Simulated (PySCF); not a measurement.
PySCF input (HF/def2-TZVPD):

```python
from pyscf import gto, scf, dft

mol = gto.M(
    atom='''
    Bi    0.00044982   -0.00166659    0.25383416
    F    -1.37167859   -1.02994141   -0.78467261
    F    -0.21263127    1.70933239   -0.76874137
    F     1.58016150   -0.66402128   -0.78750108
    ''',
    basis='def2-tzvpd',
    ecp='def2-tzvp',
    charge=0,
    spin=0,
    verbose=4,
)

mf = scf.RHF(mol).density_fit(auxbasis='def2-universal-jkfit')
mf.conv_tol = 1e-9
mf.max_cycle = 100
mf.max_memory = 1500
mf.kernel()
if not mf.converged:
    mf = mf.newton()
    mf.kernel(mf.make_rdm1())
mf.analyze()
```

Output:

```
ECP def2-tzvp not found for  F
PySCF version 2.14.0

[INPUT] verbose = 4
[INPUT] num. atoms = 4
[INPUT] num. electrons = 50
[INPUT] charge = 0
[INPUT] spin (= nelec alpha-beta = 2S) = 0
[INPUT] symmetry False subgroup None
[INPUT] Mole.unit = angstrom
[INPUT] Symbol           X                Y                Z      unit          X                Y                Z       unit  Magmom
[INPUT]  1 Bi     0.000449820000  -0.001666590000   0.253834160000 AA    0.000850036605  -0.003149398662   0.479677043459 Bohr   0.0
[INPUT]  2 F     -1.371678590000  -1.029941410000  -0.784672610000 AA   -2.592096866030  -1.946307189248  -1.482816330348 Bohr   0.0
[INPUT]  3 F     -0.212631270000   1.709332390000  -0.768741370000 AA   -0.401814865818   3.230170072948  -1.452710649923 Bohr   0.0
[INPUT]  4 F      1.580161500000  -0.664021280000  -0.787501080000 AA    2.986072467582  -1.254818360083  -1.488161363999 Bohr   0.0

nuclear repulsion = 207.160958995375
number of shells = 60
number of NR pGTOs = 262
number of NR cGTOs = 176
basis = def2-tzvpd
ecp = def2-tzvp

******** <class 'pyscf.df.df_jk.DFRHF'> ********
method = DFRHF
initial guess = minao
damping factor = 0
level_shift factor = 0
DIIS = <class 'pyscf.scf.diis.CDIIS'>
diis_start_cycle = 1
diis_space = 8
diis_damp = 0
SCF conv_tol = 1e-09
SCF conv_tol_grad = None
SCF max_cycles = 100
direct_scf = False
Set gradient conv threshold to 3.16228e-05
Initial guess from minao.
******** <class 'pyscf.df.df.DF'> ********
auxbasis = def2-universal-jkfit
init E= -476.420780399743
  HOMO = -0.934458727892252  LUMO = -0.519420159839481  gap/eV = 11.29377
cycle= 1 E= -511.746209283275  delta_E= -35.3  |g|= 1.83  |ddm|= 12.3
  HOMO = -0.391385562504041  LUMO = 0.0481272631151072  gap/eV = 11.95975
cycle= 2 E= -512.039407146399  delta_E= -0.293  |g|= 0.607  |ddm|= 3.26
  HOMO = -0.50259166349116  LUMO = 0.0251200244938266  gap/eV = 14.35977
cycle= 3 E= -512.080290568886  delta_E= -0.0409  |g|= 0.119  |ddm|= 0.721
  HOMO = -0.49868248338635  LUMO = 0.0245562864863946  gap/eV = 14.23805
cycle= 4 E= -512.082319157023  delta_E= -0.00203  |g|= 0.0435  |ddm|= 0.139
  HOMO = -0.499537248496335  LUMO = 0.0260811648478991  gap/eV = 14.30281
cycle= 5 E= -512.082606012993  delta_E= -0.000287  |g|= 0.00754  |ddm|= 0.0334
  HOMO = -0.50017294314581  LUMO = 0.0261216325685255  gap/eV = 14.32120
cycle= 6 E= -512.082634494414  delta_E= -2.85e-05  |g|= 0.00289  |ddm|= 0.0213
  HOMO = -0.500461168115645  LUMO = 0.0261151750731878  gap/eV = 14.32887
cycle= 7 E= -512.082636874109  delta_E= -2.38e-06  |g|= 0.000504  |ddm|= 0.0061
  HOMO = -0.500393169564774  LUMO = 0.0261662105061645  gap/eV = 14.32841
cycle= 8 E= -512.082637069375  delta_E= -1.95e-07  |g|= 0.000135  |ddm|= 0.00175
  HOMO = -0.500381805077399  LUMO = 0.0261723072275661  gap/eV = 14.32827
cycle= 9 E= -512.082637084085  delta_E= -1.47e-08  |g|= 2.84e-05  |ddm|= 0.000405
  HOMO = -0.500377262878004  LUMO = 0.0261734691273434  gap/eV = 14.32818
[...]
cycle= 10 E= -512.082637084669  delta_E= -5.84e-10  |g|= 5.87e-06  |ddm|= 6.45e-05
  HOMO = -0.500377066083065  LUMO = 0.0261731129588409  gap/eV = 14.32816
Extra cycle  E= -512.082637084688  delta_E= -1.89e-11  |g|= 2.68e-06  |ddm|= 7.63e-06
converged SCF energy = -512.082637084688
**** SCF Summaries ****
Total Energy =                        -512.082637084687576
Nuclear Repulsion Energy =             207.160958995374585
One-electron Energy =                -1204.974648411553289
Two-electron Energy =                  485.731052331491185
Two-electron Coulomb Energy =          532.201754600034747
DFT Exchange-Correlation Energy =      -46.470702268543562
HOMO-LUMO gap [eV] =                    14.328160180809403
**** MO energy ****
MO #1   energy= -26.2633084671433  occ= 2
MO #2   energy= -26.2633084659293  occ= 2
MO #3   energy= -26.263302283555   occ= 2
MO #4   energy= -6.79221314972531  occ= 2
MO #5   energy= -4.37183593085589  occ= 2
MO #6   energy= -4.37183593081006  occ= 2
MO #7   energy= -4.36940881301606  occ= 2
MO #8   energy= -1.55948813003551  occ= 2
MO #9   energy= -1.55948812793695  occ= 2
MO #10  energy= -1.54690874537341  occ= 2
MO #11  energy= -1.42570721639038  occ= 2
MO #12  energy= -1.42570721635305  occ= 2
MO #13  energy= -1.42236392640539  occ= 2
MO #14  energy= -1.39965177468199  occ= 2
MO #15  energy= -1.39965177442864  occ= 2
MO #16  energy= -0.822803517008154 occ= 2
MO #17  energy= -0.648713745252624 occ= 2
MO #18  energy= -0.648713744851605 occ= 2
MO #19  energy= -0.63937215022205  occ= 2
MO #20  energy= -0.621980593002877 occ= 2
MO #21  energy= -0.621980592472715 occ= 2
MO #22  energy= -0.608935029707737 occ= 2
MO #23  energy= -0.604605787643585 occ= 2
MO #24  energy= -0.60460578688244  occ= 2
MO #25  energy= -0.500377066083065 occ= 2
MO #26  energy= 0.0261731129588409 occ= 0
MO #27  energy= 0.0261731135053471 occ= 0
MO #28  energy= 0.0408731005113746 occ= 0
MO #29  energy= 0.0721757071106879 occ= 0
MO #30  energy= 0.131318137649164  occ= 0
MO #31  energy= 0.131318137854393  occ= 0
MO #32  energy= 0.15257995170546   occ= 0
MO #33  energy= 0.152579951801127  occ= 0
MO #34  energy= 0.158747923973783  occ= 0
MO #35  energy= 0.163821602966502  occ= 0
MO #36  energy= 0.163821603409042  occ= 0
MO #37  energy= 0.177978421588358  occ= 0
MO #38  energy= 0.20076807965735   occ= 0
MO #39  energy= 0.214593706083352  occ= 0
MO #40  energy= 0.21459370629599   occ= 0
MO #41  energy= 0.228877372399205  occ= 0
MO #42  energy= 0.228877372603351  occ= 0
MO #43  energy= 0.23607588853099   occ= 0
MO #44  energy= 0.332053158183984  occ= 0
MO #45  energy= 0.333162416725389  occ= 0
MO #46  energy= 0.333162416928043  occ= 0
MO #47  energy= 0.351075763253798  occ= 0
MO #48  energy= 0.433090418685888  occ= 0
MO #49  energy= 0.433090418930577  occ= 0
MO #50  energy= 0.455262554098034  occ= 0
MO #51  energy= 0.462569951617331  occ= 0
MO #52  energy= 0.462569951782703  occ= 0
MO #53  energy= 0.510663946801406  occ= 0
MO #54  energy= 0.523175046088814  occ= 0
MO #55  energy= 0.523175046553603  occ= 0
MO #56  energy= 0.558119114660329  occ= 0
MO #57  energy= 0.604568991646928  occ= 0
MO #58  energy= 0.604568992423636  occ= 0
MO #59  energy= 0.643706232609926  occ= 0
MO #60  energy= 0.716710500129935  occ= 0
MO #61  energy= 0.716710501188359  occ= 0
MO #62  energy= 0.767879795812616  occ= 0
MO #63  energy= 0.767879796317312  occ= 0
MO #64  energy= 0.775483826337246  occ= 0
MO #65  energy= 0.785013111570834  occ= 0
MO #66  energy= 0.785013112033403  occ= 0
MO #67  energy= 0.817205076297132  occ= 0
MO #68  energy= 0.817205076649411  occ= 0
MO #69  energy= 0.841415137522909  occ= 0
MO #70  energy= 0.851621025473828  occ= 0
MO #71  energy= 0.895194511371244  occ= 0
MO #72  energy= 0.895194511472967  occ= 0
MO #73  energy= 0.927178785701059  occ= 0
MO #74  energy= 0.931220867589978  occ= 0
MO #75  energy= 0.962320354913907  occ= 0
MO #76  energy= 0.970294359106578  occ= 0
MO #77  energy= 0.970294360396238  occ= 0
MO #78  energy= 1.13823106159098   occ= 0
MO #79  energy= 1.17478752258607   occ= 0
MO #80  energy= 1.17478752300466   occ= 0
MO #81  energy= 1.19465551857372   occ= 0
MO #82  energy= 1.19465551924304   occ= 0
MO #83  energy= 1.22158678662145   occ= 0
MO #84  energy= 1.23310866924315   occ= 0
MO #85  energy= 1.23390146602397   occ= 0
MO #86  energy= 1.23390146644849   occ= 0
MO #87  energy= 1.34591635662457   occ= 0
MO #88  energy= 1.35748893764099   occ= 0
MO #89  energy= 1.3574889404978    occ= 0
MO #90  energy= 1.38844756747688   occ= 0
MO #91  energy= 1.38844756844819   occ= 0
MO #92  energy= 1.40764047616159   occ= 0
MO #93  energy= 1.43864880685299   occ= 0
MO #94  energy= 1.43864880775572   occ= 0
MO #95  energy= 1.64769161375197   occ= 0
MO #96  energy= 1.75102531437553   occ= 0
MO #97  energy= 1.7510253149069    occ= 0
MO #98  energy= 2.35007512032899   occ= 0
MO #99  energy= 2.40613306116934   occ= 0
MO #100 energy= 2.41946537844377   occ= 0
MO #101 energy= 2.41946537957175   occ= 0
MO #102 energy= 2.49123723103752   occ= 0
MO #103 energy= 2.49123723208219   occ= 0
MO #104 energy= 2.49396704725164   occ= 0
MO #105 energy= 2.54005130983151   occ= 0
MO #106 energy= 2.59468938841452   occ= 0
MO #107 energy= 2.5946893898481    occ= 0
[...]
```
